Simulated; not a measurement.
Reactions of C₃F₈O (`FC(F)(F)OC(F)(F)C(F)(F)F`).

Computed with an electronic-structure code on PBE0-D4/def2-TZVP structures; ΔE is electronic, products minus reactants. CCSD(T)/CBS is the MP2 limit (def2-TZVPP, def2-QZVPP) plus CCSD(T) − MP2 in def2-TZVPP, frozen cores. This one scheme is used for every species, atoms too. For atomizations the MP2-based limit and the directly extrapolated one differ by several kJ/mol either way, and by 10 to 25 for some Ge, Se and Sn compounds, so smaller differences from it don't rank the levels. Functionals use def2-TZVPP. B3LYP here is the variant with VWN-RPA as its local correlation; programs differ in this. No spin–orbit coupling; open shells (•) take unrestricted orbitals. Spin–orbit coupling would lower the free atoms: a little for C, F, O. Bonds to Br are less sure, by a few kJ/mol each and by 10 to 20 or more in all where they break to atoms, as the def2 sets lack core-valence functions. Scalar relativity is left out up to krypton. Each species was taken in one conformer, which may not be the lowest.

```csv
reaction,CCSD(T)/CBS(def2) (eV)
`FC(F)(F)OC(F)(F)C(F)(F)F` + H₂ → `FC(F)OC(F)(F)F` + `FC(F)F`,-0.92
`FC(F)(F)OC(F)(F)C(F)(F)F` + HBr → `FC(F)(F)C(F)(F)Br` + `OC(F)(F)F`,?
`FC(F)(F)OC(F)(F)C(F)(F)F` → 3 C• + 8 F• + O•,52.45
`FC(F)(F)OC(F)(F)C(F)(F)F` + HCl → `FC(F)(F)Cl` + `FC(F)OC(F)(F)F`,?
`FC(F)(F)OC(F)(F)C(F)(F)F` + CH₃SH → `CSC(F)(F)F` + `FC(F)OC(F)(F)F`,-0.23
`FC(F)(F)OC(F)(F)C(F)(F)F` + H₂ → `FC(F)C(F)(F)F` + `OC(F)(F)F`,-1.02
```

(1) Fill in the missing values. (Best estimate.)

Largest T1 diagnostic: 0.012, for `FC(F)(F)OC(F)(F)C(F)(F)F`.

## Answers

(1) The program gave: `FC(F)(F)OC(F)(F)C(F)(F)F` + HBr → `FC(F)(F)C(F)(F)Br` + `OC(F)(F)F`: -0.08 eV; `FC(F)(F)OC(F)(F)C(F)(F)F` + HCl → `FC(F)(F)Cl` + `FC(F)OC(F)(F)F`: +0.08 eV.

Wall-clock times of runs on species here (2 to 12 atoms): PBE0-D4/def2-TZVPP single point (12 runs), 0.05 to 7 s each on 2 to 4 threads, plus one NVIDIA H100 GPU for one of the runs; PBE0-D4/def2-TZVP vibrational analysis (12 runs), 0.15 s to 3.5 min each on 2 to 4 threads, plus one NVIDIA H100 GPU for 2 of the runs. They ran on various AMD EPYC, Arm Neoverse and Intel Xeon processors (where recorded). Some hosts and some GPUs were shared with other jobs. The program was a development build.
